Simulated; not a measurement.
Relaxation of [BClH]+ (intended: bonds B1–Cl2, B1–H3; every atom displaced at random, sigma 0.20 A). Method: frozen-core MP2/def2-TZVP, restricted.

Input:
```yaml
crystal:
  periodic: [false, false, false]
  atoms:
    - { symbol: B, position_ang: [-0.0897, -0.337, -0.0315] }
    - { symbol: Cl, position_ang: [1.234, 0.2594, 0.0403] }
    - { symbol: H, position_ang: [-1.1443, 0.0776, -0.0089] }
basis:
  gaussian: { orbitals: def2-TZVP }
correlation:
  method: mp2
scf:
  omitted_lower_state_checks: [cluster_reference, increment]
total_charge: 1
magnetization:
  spin_polarized: false
relax:
  f_tol: 0.004
  max_steps: 150
  escape_saddle: false
```

Output:

```
[...]
[...]
these checks for a lower state are left out or cut short: cluster_reference, increment
integrals: 0.02 GiB planned
512 factors; integrals over basis functions are off by at most 4.7e-4 eV
mean field: 0.10 GiB planned
mean field evaluation 1: about -13181.0539 eV, gradient 2.1e1 eV
mean field evaluation 2: about -13181.0544 eV, gradient 2.1e1 eV
mean field evaluation 4: about -13182.1235 eV, gradient 1.6e0 eV
mean field evaluation 8: about -13182.1337 eV, gradient 9.4e-5 eV
mean field -13182.13367715 eV, -484.4344774641 hartree, gradient 1.7e-6 eV, S^2 0.000000; 0 other end points of the search recorded, 0 dependent functions left out
6 core orbitals not correlated
reference -13182.13367715 eV, -484.4344774641 hartree; 5, 5 occupied and 63, 63 virtual orbitals, 512 factors
densities: 0.09 GiB planned
second order -6.98149861 eV of doubles, -0.00000000 eV of singles
the calculation of the forces begins
relax step   1: F+E_penalty+E_count = -13189.11517576 eV  Δ(F+E_penalty+E_count) = +0.000e0 eV  max|allowed force component| = 8.932e0 eV/Å  Δτ_max = 0.0000 Å  (41 SCF iters, accepted)
these checks for a lower state are left out or cut short: starts, cluster_reference, orbital_swaps, neighbouring_geometries, increment
integrals: 0.02 GiB planned
512 factors; integrals over basis functions are off by at most 5.3e-4 eV
mean field: 0.10 GiB planned
mean field evaluation 16: about -13182.9027 eV, gradient 1.4e-1 eV
mean field -13182.90314817 eV, -484.4627550026 hartree, gradient 2.9e-6 eV, S^2 0.000000; 0 other end points of the search recorded, 0 dependent functions left out
6 core orbitals not correlated
reference -13182.90314817 eV, -484.4627550026 hartree; 5, 5 occupied and 63, 63 virtual orbitals, 512 factors
densities: 0.09 GiB planned
second order -6.95622617 eV of doubles, -0.00000000 eV of singles
the calculation of the forces begins
relax step   2: F+E_penalty+E_count = -13189.85937434 eV  Δ(F+E_penalty+E_count) = -7.442e-1 eV  max|allowed force component| = 3.852e0 eV/Å  Δτ_max = 0.0931 Å  (39 SCF iters, accepted)
these checks for a lower state are left out or cut short: starts, cluster_reference, orbital_swaps, neighbouring_geometries, increment
integrals: 0.02 GiB planned
512 factors; integrals over basis functions are off by at most 6.5e-4 eV
mean field: 0.10 GiB planned
mean field evaluation 32: about -13183.3531 eV, gradient 1.8e-6 eV
mean field -13183.35307083 eV, -484.4792893552 hartree, gradient 1.8e-6 eV, S^2 0.000000; 0 other end points of the search recorded, 0 dependent functions left out
6 core orbitals not correlated
reference -13183.35307083 eV, -484.4792893552 hartree; 5, 5 occupied and 63, 63 virtual orbitals, 512 factors
densities: 0.09 GiB planned
second order -6.92273575 eV of doubles, -0.00000000 eV of singles
the calculation of the forces begins
relax step   3: F+E_penalty+E_count = -13190.27580657 eV  Δ(F+E_penalty+E_count) = -4.164e-1 eV  max|allowed force component| = 1.970e0 eV/Å  Δτ_max = 0.1865 Å  (43 SCF iters, accepted)
these checks for a lower state are left out or cut short: starts, cluster_reference, orbital_swaps, neighbouring_geometries, increment
integrals: 0.02 GiB planned
512 factors; integrals over basis functions are off by at most 5.2e-4 eV
mean field: 0.10 GiB planned
mean field -13183.48352350 eV, -484.4840834024 hartree, gradient 1.6e-6 eV, S^2 0.000000; 0 other end points of the search recorded, 0 dependent functions left out
6 core orbitals not correlated
reference -13183.48352350 eV, -484.4840834024 hartree; 5, 5 occupied and 63, 63 virtual orbitals, 512 factors
densities: 0.09 GiB planned
second order -6.90320886 eV of doubles, -0.00000000 eV of singles
the calculation of the forces begins
relax step   4: F+E_penalty+E_count = -13190.38673235 eV  Δ(F+E_penalty+E_count) = -1.109e-1 eV  max|allowed force component| = 1.625e0 eV/Å  Δτ_max = 0.0590 Å  (37 SCF iters, accepted)
these checks for a lower state are left out or cut short: starts, cluster_reference, orbital_swaps, neighbouring_geometries, increment
integrals: 0.02 GiB planned
512 factors; integrals over basis functions are off by at most 5.0e-4 eV
mean field: 0.10 GiB planned
mean field -13183.51604277 eV, -484.4852784636 hartree, gradient 2.0e-6 eV, S^2 0.000000; 0 other end points of the search recorded, 0 dependent functions left out
6 core orbitals not correlated
reference -13183.51604277 eV, -484.4852784636 hartree; 5, 5 occupied and 63, 63 virtual orbitals, 512 factors
densities: 0.09 GiB planned
second order -6.90353545 eV of doubles, -0.00000000 eV of singles
the calculation of the forces begins
relax step   5: F+E_penalty+E_count = -13190.41957822 eV  Δ(F+E_penalty+E_count) = -3.285e-2 eV  max|allowed force component| = 2.707e-1 eV/Å  Δτ_max = 0.0301 Å  (36 SCF iters, accepted)
these checks for a lower state are left out or cut short: starts, cluster_reference, orbital_swaps, neighbouring_geometries, increment
integrals: 0.02 GiB planned
512 factors; integrals over basis functions are off by at most 5.0e-4 eV
mean field: 0.10 GiB planned
mean field -13183.51858849 eV, -484.4853720171 hartree, gradient 2.1e-6 eV, S^2 0.000000; 0 other end points of the search recorded, 0 dependent functions left out
6 core orbitals not correlated
reference -13183.51858849 eV, -484.4853720171 hartree; 5, 5 occupied and 63, 63 virtual orbitals, 512 factors
densities: 0.09 GiB planned
second order -6.90401931 eV of doubles, -0.00000000 eV of singles
the calculation of the forces begins
mean field evaluation 64: about -13183.5183 eV, gradient 2.0e-2 eV
relax step   6: F+E_penalty+E_count = -13190.42260780 eV  Δ(F+E_penalty+E_count) = -3.030e-3 eV  max|allowed force component| = 4.940e-2 eV/Å  Δτ_max = 0.0180 Å  (36 SCF iters, accepted)
these checks for a lower state are left out or cut short: starts, cluster_reference, orbital_swaps, neighbouring_geometries, increment
integrals: 0.02 GiB planned
512 factors; integrals over basis functions are off by at most 5.0e-4 eV
mean field: 0.10 GiB planned
mean field -13183.51882583 eV, -484.4853807394 hartree, gradient 2.2e-6 eV, S^2 0.000000; 0 other end points of the search recorded, 0 dependent functions left out
6 core orbitals not correlated
reference -13183.51882583 eV, -484.4853807394 hartree; 5, 5 occupied and 63, 63 virtual orbitals, 512 factors
densities: 0.09 GiB planned
second order -6.90391100 eV of doubles, -0.00000000 eV of singles
the calculation of the forces begins
relax step   7: F+E_penalty+E_count = -13190.42273683 eV  Δ(F+E_penalty+E_count) = -1.290e-4 eV  max|allowed force component| = 9.922e-4 eV/Å  Δτ_max = 0.0046 Å  (36 SCF iters, accepted)
these checks for a lower state are left out or cut short: cluster_reference, increment
integrals: 0.02 GiB planned
512 factors; integrals over basis functions are off by at most 5.0e-4 eV
mean field: 0.10 GiB planned
mean field -13183.51882583 eV, -484.4853807394 hartree, gradient 2.2e-6 eV, S^2 0.000000; 1 other end points of the search recorded, 0 dependent functions left out
6 core orbitals not correlated
reference -13183.51882583 eV, -484.4853807394 hartree; 5, 5 occupied and 63, 63 virtual orbitals, 512 factors
densities: 0.09 GiB planned
second order -6.90391100 eV of doubles, -0.00000000 eV of singles
the calculation of the forces begins
Total energy: -13190.42273683 eV, -484.7390947890 hartree
Atom 0 at    -0.139167    -0.013322    -0.003153 Å, force     0.000710     0.000992     0.000099 eV/Å
Atom 1 at     1.444967     0.136970     0.032237 Å, force    -0.000557    -0.000445    -0.000048 eV/Å
Atom 2 at    -1.305800    -0.123648    -0.029184 Å, force    -0.000153    -0.000547    -0.000051 eV/Å
Dipole moment:    -0.625059    -0.059323    -0.013966 e Å
Checks for a lower state left out: cluster_reference, increment
```

Vibrations at the relaxed geometry, end of the output:

```
mean field: 0.10 GiB planned
mean field -13183.51822119 eV, -484.4853585193 hartree, gradient 2.4e-6 eV, S^2 0.000000; 0 other end points of the search recorded, 0 dependent functions left out
6 core orbitals not correlated
reference -13183.51822119 eV, -484.4853585193 hartree; 5, 5 occupied and 63, 63 virtual orbitals, 511 factors
densities: 0.09 GiB planned
second order -6.90442926 eV of doubles, -0.00000000 eV of singles
the calculation of the forces begins
Total energy: -13190.42273670 eV, -484.7390947841 hartree
Atom 0 at    -0.139167    -0.013322    -0.003153 Å, force     0.000706     0.000992     0.000099 eV/Å
Atom 1 at     1.444967     0.136970     0.032237 Å, force    -0.000555    -0.000445    -0.000047 eV/Å
Atom 2 at    -1.305800    -0.123648    -0.029184 Å, force    -0.000151    -0.000547    -0.000051 eV/Å
Dipole moment:    -0.625059    -0.059323    -0.013966 e Å
Vibrations: 722.15 722.15 1158.29 2892.92 cm⁻¹, zero-point energy 0.340678 eV
Checks for a lower state left out: cluster_reference, increment
```

Outcome: the intended bonds are there; minimum. Bonds are judged by distance (1.2 times the sum of covalent radii, 1.32 for bridging hydrogen, 1.5 where pieces are held stiffly; atoms across a flat four-ring of two O, N, S or halogen bridges, and doubly bridged s-block atoms, are not joined).
